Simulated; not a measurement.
Species: Hs II. Configuration: [Rn] 5f14 6d7 (not the ground configuration). Calculated with a radial shooting solver on a logarithmic mesh with Libxc functionals: scalar-relativistic Kohn-Sham, HCTH/407, spin-polarised, spherical densities, finite nucleus; open shells are filled with parallel spins first (spin-orbit coupling, left out, can overturn this in heavy ions); Fermi nuclear charge, rms radius 5.97 fm (estimated from 0.836 A^(1/3) + 0.57 fm).

Normalised radial functions P(r) = r R(r), r in bohr:

| r | 5f up |
|---|---|
| 0.001835 | 0.0000 |
| 0.002507 | 0.0000 |
| 0.003398 | 0.0000 |
| 0.004605 | 0.0000 |
| 0.006241 | 0.0001 |
| 0.008527 | 0.0003 |
| 0.01156 | 0.0007 |
| 0.01566 | 0.0021 |
| 0.0214 | 0.0062 |
| 0.029 | 0.0166 |
| 0.0393 | 0.0421 |
| 0.05326 | 0.0986 |
| 0.07276 | 0.2125 |
| 0.09861 | 0.3906 |
| 0.1336 | 0.5957 |
| 0.1826 | 0.6926 |
| 0.2474 | 0.4785 |
| 0.3354 | -0.1078 |
| 0.4545 | -0.8199 |
| 0.6209 | -1.2246 |
| 0.8415 | -1.1094 |
| 1.14 | -0.7125 |
| 1.558 | -0.3286 |
| 2.112 | -0.1118 |
| 2.862 | -0.0259 |
| 3.878 | -0.0036 |
| 5.299 | -0.0002 |
| 7.181 | 0.0000 |

5f up: eigenvalue -50.790 eV, 1 radial node at r = 0.320 bohr, <r> = 0.800 bohr, 90 % of the charge inside 1.22 bohr.

Run time: the calculation behind this took 0.49 s of wall time on one thread (processor not recorded).
